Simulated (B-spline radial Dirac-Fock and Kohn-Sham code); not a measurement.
## EELS cross sections of the Bi M2 edge

System: neutral bismuth, [Xe] 4f14 5d10 6s2 6p3. These are calculated numbers from a radial finite-basis atomic code; the model is the first Born approximation with generalised oscillator strengths from a Dirac-Hartree-Slater potential (longitudinal and transverse terms; continuum final states only, so no white lines or fine structure). The edge is taken at 3696.0 eV (tabulated value).

Edge shape dσ/dE in barn per eV:

```csv
E − edge (eV),"80 kV, 10 mrad","100 kV, 10 mrad","300 kV, 100 mrad"
1,0.00638,0.00801,0.0801
3,0.00798,0.0100,0.0966
6,0.00932,0.0117,0.113
10,0.0101,0.0126,0.133
15,0.0106,0.0132,0.165
20,0.0108,0.0134,0.181
30,0.0108,0.0133,0.188
40,0.0108,0.0134,0.189
50,0.0108,0.0134,0.188
65,0.0106,0.0132,0.185
80,0.0104,0.0130,0.182
100,0.0102,0.0127,0.180
125,0.00995,0.0124,0.176
150,0.00969,0.0121,0.173
200,0.00917,0.0114,0.168
250,0.00870,0.0108,0.162
300,0.00824,0.0103,0.157
```

For the first setting the maximum lies 40 eV above the edge. The intensity 300 eV above the edge is 76 % of the maximum.
